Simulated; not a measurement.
Effect of the nuclear size on neutral tennessine, [Rn] 5f14 6d10 7s2 7p5. Calculated with a radial shooting solver on a logarithmic mesh with Libxc functionals: Dirac Kohn-Sham, LDA (Slater exchange, Perdew-Wang correlation), spin-unpolarised, spherical densities, finite nucleus; open shells fill j = l - 1/2 first; Fermi nuclear charge, rms radius 6.13 fm. The rms radius is varied about that value; shifts are against it.

| rms radius (fm) | total energy shift (eV) | density at nucleus (e/bohr^3) | 1s1/2 shift (meV) | 2s1/2 shift (meV) | 6s1/2 shift (meV) | 6p1/2 shift (meV) | 7s1/2 shift (meV) | 7p1/2 shift (meV) | 7p3/2 shift (meV) |
|---|---|---|---|---|---|---|---|---|---|
| 5.0502 | -1500 | 6.764e+07 | -518000 | -118000 | -669 | -121 | -108 | -11.7 | 4.76 |
| 5.9021 | -315 | 5.746e+07 | -109000 | -24700 | -140 | -25.4 | -22.7 | -2.47 | 1.00 |
| 6.1289 | 0 | 5.524e+07 | 0.000 | 0.000 | 0.000 | 0.000 | 0.000 | 0.000 | 0.000 |
| 6.4476 | 442 | 5.238e+07 | 153000 | 34600 | 196 | 35.7 | 31.7 | 3.47 | -1.41 |
| 7.2015 | 1480 | 4.664e+07 | 512000 | 116000 | 658 | 120 | 106 | 11.7 | -4.74 |

Slopes of the eigenvalues against <r^2> in GHz/fm^2, as finite differences over the two radii next to the reference (eigenvalue slopes, not the field-shift constants of lines): 1s1/2 9380000, 2s1/2 2130000, 6s1/2 12100, 6p1/2 2190, 7s1/2 1950, 7p1/2 213, 7p3/2 -86.5.

Cost: 5 timed runs behind this took 0.24 s of wall time each, on one thread (processor not recorded).
